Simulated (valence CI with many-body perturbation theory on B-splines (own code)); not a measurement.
## Level structure of Cm LXXXII

Calculated by valence CI with perturbative core correlation (CI+MBPT): five valence electrons over a frozen Dirac-Fock core [Ne], radial functions for each j: 11 s, 11 p, 10 d, 8 f, 5 g, 2 h, with the one-electron correlation potential Σ1 (screened to all orders), the two-electron term Σ2, the three-electron term Σ3, Breit, model QED; selected single and double excitations, second order for the rest, scaled by the run's own slope (own B-spline code, finite nucleus).

No measured spectrum was set against this ion. As an estimate, large intervals hold to a few tenths of a per cent, small ones and those within an open d or f shell to about a per cent. Among the levels kept, up to 3400 cm⁻¹ of a level comes from second order outside the variational space, and about a tenth of that is noise between levels of different J, which matters for small intervals.

Levels 91 to 135 of 175, with energies above the lowest level, (3s^2 3p1/2^2 3p3/2) J=3/2. "Leading %" is the weight of the configuration and term that name the level; weights of strongly mixed levels are sums over their largest components and can fall short. In the jj column 3d3/2^4 stands for four electrons in 3d with j = 3/2.

| No. | Configuration | Term | J | E (eV) | Leading % | Leading jj | Second component |
| --- | --- | --- | --- | --- | --- | --- | --- |
| 91 | 3s²3p²3d | ²P | 1/2 | 3166.3 | 62 | 3s^2 3p3/2^2 3d5/2 (98 %) | 22 % 3s²3p²3d ²S |
| 92 | 3s3p³3d | ²F° | 7/2 | 3173.9 | 29 | 3s 3p1/2 3p3/2^2 3d3/2 (84 %) | 17 % 3s3p³3d ⁴F° |
| 93 | 3s3p³3d | ⁴D° | 5/2 | 3177.4 | 24 | 3s 3p1/2 3p3/2^2 3d3/2 (94 %) | 19 % 3s3p³3d ⁴P° |
| 94 | 3s3p³3d | ⁴D° | 1/2 | 3178.1 | 46 | 3s 3p1/2 3p3/2^2 3d3/2 (79 %) | 13 % 3s²3p3d² ⁴D° |
| 95 | 3s3p³3d | ⁴F° | 3/2 | 3192.3 | 32 | 3s 3p1/2 3p3/2^2 3d3/2 (90 %) | 13 % 3s3p³3d ²D° |
| 96 | 3s²3p²3d | ²D | 5/2 | 3192.8 | 73 | 3s^2 3p3/2^2 3d5/2 (99 %) | 18 % 3s²3p²3d ⁴D |
| 97 | 3s3p³3d | ⁴D° | 3/2 | 3196.4 | 23 | 3s 3p1/2 3p3/2^2 3d3/2 (87 %) | 22 % 3s3p³3d ⁴P° |
| 98 | 3s3p³3d | ²G° | 7/2 | 3196.6 | 57 | 3s 3p1/2 3p3/2^2 3d3/2 (96 %) | 12 % 3s3p³3d ⁴D° |
| 99 | 3s3p³3d | ²F° | 5/2 | 3197.6 | 28 | 3s 3p1/2 3p3/2^2 3d3/2 (98 %) | 19 % 3s3p³3d ²D° |
| 100 | 3s3p³3d | ²F° | 5/2 | 3201.8 | 34 | 3s 3p1/2 3p3/2^2 3d3/2 (93 %) | 22 % 3s3p³3d ²D° |
| 101 | 3s²3p²3d | ²P | 3/2 | 3206.5 | 45 | 3s^2 3p3/2^2 3d5/2 (98 %) | 24 % 3s²3p²3d ²D |
| 102 | 3s²3p²3d | ²D | 5/2 | 3213.2 | 51 | 3s^2 3p3/2^2 3d5/2 (97 %) | 22 % 3s²3p²3d ⁴P |
| 103 | 3s3p³3d | ²D° | 5/2 | 3223.5 | 13 | 3s 3p1/2 3p3/2^2 3d3/2 (68 %) | 11 % 3s3p³3d ⁴D° |
| 104 | 3s3p³3d | ²P° | 3/2 | 3228.2 | 15 | 3s 3p1/2 3p3/2^2 3d3/2 (75 %) | 12 % 3s3p³3d ⁴D° |
| 105 | 3s3p³3d | ⁴D° | 1/2 | 3232.8 | 51 | 3s 3p1/2 3p3/2^2 3d3/2 (93 %) | 34 % 3s3p³3d ²P° |
| 106 | 3p⁵ | ²P° | 3/2 | 3235.2 | 16 | 3s 3p1/2 3p3/2^2 3d3/2 (43 %) | 12 % 3s²3p3d² ⁴D° |
| 107 | 3s3p³3d | ²P° | 1/2 | 3239.0 | 28 | 3s 3p1/2 3p3/2^2 3d3/2 (82 %) | 16 % 3s3p³3d ²S° |
| 108 | 3s²3p3d² | ²G° | 7/2 | 3270.9 | 30 | 3s^2 3p3/2 3d3/2^2 (82 %) | 22 % 3s²3p3d² ²F° |
| 109 | 3s²3p3d² | ⁴F° | 5/2 | 3286.1 | 18 | 3s^2 3p3/2 3d3/2^2 (56 %) | 13 % 3s3p³3d ²F° |
| 110 | 3s²3p3d² | ⁴D° | 1/2 | 3288.6 | 40 | 3s^2 3p3/2 3d3/2^2 (57 %) | 15 % 3s²3p3d² ²P° |
| 111 | 3s²3p3d² | ⁴D° | 3/2 | 3295.0 | 14 | 3s^2 3p3/2 3d3/2^2 (55 %) | 13 % 3s²3p3d² ⁴F° |
| 112 | 3s²3p3d² | ²P° | 3/2 | 3317.7 | 22 | 3s^2 3p3/2 3d3/2^2 (61 %) | 12 % 3s3p³3d ²D° |
| 113 | 3s3p³3d | ⁶D° | 9/2 | 3375.7 | 46 | 3s 3p1/2 3p3/2^2 3d5/2 (97 %) | 25 % 3s3p³3d ⁴G° |
| 114 | 3s3p³3d | ⁴D° | 7/2 | 3381.3 | 46 | 3s 3p1/2 3p3/2^2 3d5/2 (96 %) | 24 % 3s3p³3d ⁶D° |
| 115 | 3s3p³3d | ⁴G° | 11/2 | 3409.3 | 97 | 3s 3p1/2 3p3/2^2 3d5/2 (97 %) |  |
| 116 | 3s3p³3d | ⁴F° | 9/2 | 3411.3 | 60 | 3s 3p1/2 3p3/2^2 3d5/2 (96 %) | 30 % 3s3p³3d ²G° |
| 117 | 3s3p³3d | ⁴D° | 1/2 | 3412.4 | 40 | 3s 3p1/2 3p3/2^2 3d5/2 (90 %) | 23 % 3s3p³3d ²P° |
| 118 | 3s3p²3d² | ⁶F | 3/2 | 3417.0 | 15 | 3s 3p1/2 3p3/2 3d3/2^2 (73 %) | 11 % 3s3p²3d² ⁶G |
| 119 | 3s3p³3d | ⁴D° | 5/2 | 3430.0 | 36 | 3s 3p1/2 3p3/2^2 3d5/2 (93 %) | 14 % 3s3p³3d ⁴P° |
| 120 | 3s3p²3d² | ⁶F | 1/2 | 3431.0 | 48 | 3s 3p1/2 3p3/2 3d3/2^2 (92 %) | 28 % 3s3p²3d² ⁴D |
| 121 | 3s3p²3d² | ⁶G | 5/2 | 3435.3 | 22 | 3s 3p1/2 3p3/2 3d3/2^2 (87 %) | 11 % 3s3p²3d² ⁴F |
| 122 | 3s3p³3d | ⁴D° | 3/2 | 3439.0 | 35 | 3s 3p1/2 3p3/2^2 3d5/2 (96 %) | 22 % 3s3p³3d ²D° |
| 123 | 3s3p³3d | ²S° | 1/2 | 3439.3 | 44 | 3s 3p1/2 3p3/2^2 3d5/2 (94 %) | 33 % 3s3p³3d ²P° |
| 124 | 3s3p³3d | ²F° | 7/2 | 3441.0 | 48 | 3s 3p1/2 3p3/2^2 3d5/2 (84 %) | 14 % 3s3p³3d ⁴D° |
| 125 | 3s3p³3d | ⁴D° | 5/2 | 3441.7 | 29 | 3s 3p1/2 3p3/2^2 3d5/2 (85 %) | 20 % 3s3p³3d ⁴P° |
| 126 | 3s3p³3d | ²P° | 3/2 | 3451.4 | 45 | 3s 3p1/2 3p3/2^2 3d5/2 (82 %) | 17 % 3s3p³3d ⁴S° |
| 127 | 3s3p³3d | ²G° | 9/2 | 3452.4 | 50 | 3s 3p1/2 3p3/2^2 3d5/2 (62 %) | 15 % 3s²3p3d² ⁴G° |
| 128 | 3s3p²3d² | ⁴G | 7/2 | 3453.5 | 22 | 3s 3p1/2 3p3/2 3d3/2^2 (96 %) | 20 % 3s3p²3d² ⁶G |
| 129 | 3s3p³3d | ⁴D° | 7/2 | 3453.5 | 20 | 3s 3p1/2 3p3/2^2 3d5/2 (75 %) | 12 % 3s3p³3d ²G° |
| 130 | 3s3p³3d | ⁴D° | 5/2 | 3457.9 | 27 | 3s 3p1/2 3p3/2^2 3d5/2 (76 %) | 20 % 3s3p³3d ²D° |
| 131 | 3p⁴3d | ⁴D | 3/2 | 3461.7 | 14 | 3s 3p1/2 3p3/2 3d3/2^2 (53 %) | 12 % 3s3p²3d² ⁶F |
| 132 | 3p⁴3d | ²F | 7/2 | 3466.9 | 23 | 3p1/2^2 3p3/2^2 3d3/2 (68 %) | 21 % 3p⁴3d ²G |
| 133 | 3p⁴3d | ⁴P | 1/2 | 3469.6 | 35 | 3p1/2^2 3p3/2^2 3d3/2 (66 %) | 14 % 3p⁴3d ²P |
| 134 | 3s3p³3d | ²D° | 5/2 | 3470.6 | 38 | 3s 3p1/2 3p3/2^2 3d5/2 (92 %) | 22 % 3s3p³3d ⁴P° |
| 135 | 3s3p²3d² | ²G | 9/2 | 3471.9 | 27 | 3s 3p1/2 3p3/2 3d3/2^2 (98 %) | 18 % 3s3p²3d² ²H |

Timing: the run behind this took 2.4 min (wall time) on one thread of Arm Neoverse V1. The host was shared with other jobs.
